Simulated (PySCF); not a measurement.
**Spin-orbit coupling and the fourth ionisation energy along group 16**

Two-component X2C-1e calculated with PySCF 2.14: MP2 on generalised Hartree-Fock spinors (GMP2), with spin-orbit coupling off and on (screened by Boettger's factors); no Breit or QED terms. Values in eV; the references (NIST) lie between the lowest levels. Elements whose determinants are no pure J levels are left out.

```json
{"element": "O (x2c-TZVPall-2c, 1s2 frozen)", "configurations": "[He] 2s2 2p1 → [He] 2s2", "spin-free": "77.429", "with spin-orbit": "77.460", "shift": "0.031", "reference": "77.413"}
{"element": "S (x2c-TZVPall-2c, [Ne] frozen)", "configurations": "[Ne] 3s2 3p1 → [Ne] 3s2", "spin-free": "46.939", "with spin-orbit": "47.016", "shift": "0.076", "reference": "47.222 ± 0.012 (s)"}
{"element": "Se (x2c-TZVPall-2c, [Ne] frozen)", "configurations": "[Ar] 3d10 4s2 4p1 → [Ar] 3d10 4s2", "spin-free": "42.348", "with spin-orbit": "42.717", "shift": "0.369", "reference": "42.947"}
{"element": "Te (x2c-TZVPall-2c, [Ar] 3d10 frozen)", "configurations": "[Kr] 4d10 5s2 5p1 → [Kr] 4d10 5s2", "spin-free": "36.562", "with spin-orbit": "37.371", "shift": "0.810", "reference": "37.416"}
{"element": "Po (x2c-TZVPall-2c, [Kr] 4d10 4f14 frozen)", "configurations": "[Xe] 4f14 5d10 6s2 6p1 → [Xe] 4f14 5d10 6s2", "spin-free": "34.670", "with spin-orbit": "37.184", "shift": "2.514", "reference": "36 ± 1.7 (t)"}
```

The largest shift is at Po, 2.514 eV, where spin-orbit coupling lowers the species with more electrons by more than the one with fewer (starting occupations 6p1/2^1 and closed).

What remains against the references is mostly the basis and correlation beyond MP2. References marked (s) are semi-empirical, (t) theoretical.
